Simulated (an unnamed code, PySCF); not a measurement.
Energy difference R1 + R2 → P1 + P2, each structure at its B3LYP-D3(BJ)/def2-TZVP stationary point, reached from a drawn start (curvature not checked).
P1: C2H7GaO (SMILES [CH3][Ga]([CH3])[OH]), charge 0, multiplicity 1.
P2, CH4 (SMILES C) (charge 0, multiplicity 1):
| atom | x (Å) | y (Å) | z (Å) |
|---|---|---|---|
| C | 0.0000 | 0.0000 | 0.0000 |
| H | -0.7115 | -0.2840 | -0.7743 |
| H | 0.1159 | 1.0830 | 0.0070 |
| H | -0.3673 | -0.3321 | 0.9701 |
| H | 0.9629 | -0.4669 | -0.2028 |
R1: C3H9Ga (SMILES [CH3][Ga]([CH3])[CH3]), charge 0, multiplicity 1.
R2, H2O (SMILES O) (charge 0, multiplicity 1):
```xyz
3

O      0.00000     0.00000     0.38961
H      0.00000     0.76499    -0.19486
H      0.00000    -0.76499    -0.19486
```

P less R. No zero-point or thermal terms; no spin–orbit coupling. One arrangement of each flexible species, with no search for the lowest.

Cores are frozen in the correlated methods. In cc and def2 sets filled d and f shells under p-block atoms count as core. CBS(a, b) extrapolates the correlation energy as X⁻³ and adds the Hartree–Fock energy of set b.

Codes used: unnamed code (Gaussian orbitals); PySCF for the D3/D4 terms. No computed number here is a measurement.

```json
[
 {"level": "HF/cc-pVDZ", "reaction energy (kJ/mol)": "-106.0"},
 {"level": "PBE0-D3(BJ)/def2-TZVPP", "reaction energy (kJ/mol)": "-88.8"},
 {"level": "wB97M-V/def2-TZVPP", "reaction energy (kJ/mol)": "-92.9"},
 {"level": "MP2/cc-pVDZ", "reaction energy (kJ/mol)": "-112.5"},
 {"level": "MP2/cc-pVQZ", "reaction energy (kJ/mol)": "-106.6"},
 {"level": "SCS-MP2/cc-pVTZ", "reaction energy (kJ/mol)": "-111.0"},
 {"level": "CCSD/cc-pVQZ", "reaction energy (kJ/mol)": "…"},
 {"level": "CCSD(T)/cc-pVTZ", "reaction energy (kJ/mol)": "…"},
 {"level": "CCSD(T)/CBS(cc-pVTZ, cc-pVQZ)", "reaction energy (kJ/mol)": "…"}
]
```

### Question
Complete the blanks.

### Answer

- CCSD/cc-pVQZ, reaction energy (kJ/mol): -103.1
- CCSD(T)/cc-pVTZ, reaction energy (kJ/mol): -105.5
- CCSD(T)/CBS(cc-pVTZ, cc-pVQZ), reaction energy (kJ/mol): -102.8

The unnamed code is a quantum-chemistry and plane-wave program.
